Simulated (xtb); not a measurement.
Input for xtb:
```
$ xtb mol.xyz --gfn 1 --chrg -1 --ohess --json

# file mol.xyz
6

C      0.03918329     0.57726037     0.02256172
N      0.01386466    -0.79320152     0.08399166
H     -0.98685864     1.16240067     0.02218520
H     -0.49443487    -1.14362403    -0.75261679
H      0.57583997     0.97766943     0.90352376
H      0.57330122     1.09240237    -0.89640406
```

Question: What zero-point energy does GFN1-xTB (xtb 6.7.1) give?

Answer: 29.3 kcal/mol

Question: Predict the HOMO-LUMO gap from GFN1-xTB.

Answer: 3.71 eV

Question: Predict the total energy at the end of the optimisation from GFN1-xTB.

Answer: -7.5808 Eh

Question: What harmonic frequencies (imaginary ones negative) does GFN1-xTB give?

Answer: 316, 976, 1009, 1100, 1375, 1426, 1523, 1543, 2526, 2632, 2895, 3145 cm⁻¹
